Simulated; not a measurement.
Consider the substitution at a C–Si bond: `C[SiH2][AlH][OH]` + `[OH][Hf]([F])([SH])[Cl]` → `C[S][Hf]([OH])([F])[Cl]` + `[OH][AlH][SiH3]`.

Program: an electronic-structure code. Geometries: PBE0-D4/def2-TZVP. ΔE: electronic, gas phase. CBS: MP2 limit from def2 TZ/QZ plus the TZ coupled-cluster correction, frozen cores. DFT in def2-TZVPP. Elements past krypton have def2 core potentials. For Hf outer-core shells are correlated without core-valence functions, which leaves a few kJ/mol of doubt a bond. Each species was taken in one conformer, which may not be the lowest.

| species | PBE0-D4 energy (Eh) |
| --- | --- |
| `C[SiH2][AlH][OH]` | -649.21946 |
| `[OH][Hf]([F])([SH])[Cl]` | -1082.61476 |
| `C[S][Hf]([OH])([F])[Cl]` | -1121.88755 |
| `[OH][AlH][SiH3]` | -609.92438 |

Question: Work out ΔE.

Answer: ΔE = (-1121.88755) + (-609.92438) − (-649.21946) − (-1082.61476) = 0.02229 Eh = +58.5 kJ/mol. CCSD(T)/CBS gives +57.6 kJ/mol.

Largest T1 diagnostic among the species: 0.015.

Wall times of runs on species here: PBE0-D4/def2-TZVP vibrational analysis (3 runs), 72 s to 2.4 min each. They ran on 2 to 4 threads of Arm Neoverse V1 or Intel Xeon Platinum 8488C (where recorded). Some shared hosts; development build.
